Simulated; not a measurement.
Ligand-field states of cis-[Cr(CN)2(en)2]+ (C6H16CrN6⁺) at its r2SCAN-D4/def2-SVP geometry (relaxed as a quartet).

```xyz
29

Cr   -0.399   -0.358   -0.323
C    -1.241   -0.136   -2.121
N    -1.681    0.153   -3.168
C    -1.262   -2.111    0.093
N    -1.657   -3.150    0.462
N     0.308    1.671   -0.598
C    -0.871    2.564   -0.420
C    -1.674    2.081    0.773
N    -2.003    0.652    0.566
H     1.066    1.973    0.023
H     0.666    1.780   -1.552
H    -0.572    3.617   -0.294
H    -1.474    2.490   -1.339
H    -1.081    2.164    1.700
H    -2.578    2.698    0.909
H    -2.757    0.548   -0.123
H    -2.353    0.209    1.420
N     1.223   -1.352   -1.197
C     2.340   -1.484   -0.233
C     1.756   -1.770    1.137
N     0.767   -0.706    1.469
H     0.835   -2.273   -1.433
H     1.528   -0.950   -2.088
H     3.049   -2.275   -0.528
H     2.900   -0.532   -0.227
H     1.210   -2.726    1.125
H     2.551   -1.841    1.897
H     1.254    0.109    1.856
H     0.152   -1.046    2.214
```

CASSCF(3,5) on the Cr 3d shell in def2-SVP, averaged with equal weights over 10 quartets and 12 doublets, then SC-NEVPT2; no spin–orbit coupling. The space holds no ligand orbitals and no second d shell, so covalent complexes are described poorly.

Task: Estimate the states' energies above the lowest.

Result: 
```tsv
state	CASSCF (eV)	NEVPT2 (eV)
quartet 1	0.00	0.00
quartet 2	2.48	2.94
quartet 3	2.49	2.94
quartet 4	2.81	3.30
quartet 5	3.51	3.82
quartet 6	3.84	4.25
quartet 7	3.96	4.33
quartet 8	5.83	6.46
quartet 9	5.89	6.55
quartet 10	6.00	6.59
doublet 1	2.36	2.15
doublet 2	2.36	2.15
doublet 3	2.45	2.24
doublet 4	2.48	2.26
doublet 5	2.50	2.28
doublet 6	3.49	3.24
doublet 7	3.54	3.30
doublet 8	3.58	3.33
doublet 9	4.48	4.77
doublet 10	4.64	4.91
doublet 11	4.65	4.91
doublet 12	4.88	5.17
```
The lowest NEVPT2 state is a quartet. It took 6.7 min on 2 threads of AMD EPYC 7R13 on a shared host and a share (18 GiB) of an NVIDIA H100 80GB HBM3, peak host memory 2.5 GiB.
